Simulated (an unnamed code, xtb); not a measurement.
# Redistribution: B(CH3)2(OH) + BH2(SH) → B(CH3)2(SH) + BH2(OH)

Species: B(CH3)2(OH), singlet; BH2(SH), singlet; B(CH3)2(SH), singlet; BH2(OH), singlet. The partners trade OH for SH; both sit on B, so the bond types are kept.

Shapes, held fixed at every level: PBE0-D4/def2-TZVP. Programs: unnamed code, xtb 6.7.1. The zero-point and thermal change to 298 K, harmonic and unscaled (PBE0-D4/def2-TZVP), is +0.7 kJ/mol.

| level | kind | ΔH(298 K) (kJ/mol) | less CCSD(T)/CBS estimate |
| --- | --- | --- | --- |
| GFN2-xTB | semi-empirical | +5.7 | -0.6 |
| HF/def2-SVP | Hartree–Fock | +8.8 | +2.5 |
| PBE-D4/def2-TZVPP | GGA | +7.0 | +0.7 |
| B3LYP-D4/def2-TZVPP | global hybrid | +6.2 | -0.1 |
| BHLYP-D4/def2-TZVPP | global hybrid | +6.2 | -0.1 |
| wB97X-V/def2-TZVPP | range-separated hybrid | +7.1 | +0.8 |
| MP2/def2-TZVPP | perturbation theory | +4.0 | -2.3 |
| CCSD/def2-TZVPP | coupled cluster or CI | +8.0 | +1.7 |
| CCSD(T)/CBS estimate | coupled cluster or CI | +6.3 | 0.0 |

The highest level, CCSD(T)/CBS estimate, gives ΔH(298 K) = +6.3 kJ/mol; the levels span +4.0 to +8.8. The column of differences is taken from that level and isn't an error. No measured value is set beside it here. The CBS estimate extrapolates MP2 from def2-TZVPP and def2-QZVPP and adds CCSD(T) − MP2 in the triple-zeta set, cores frozen.
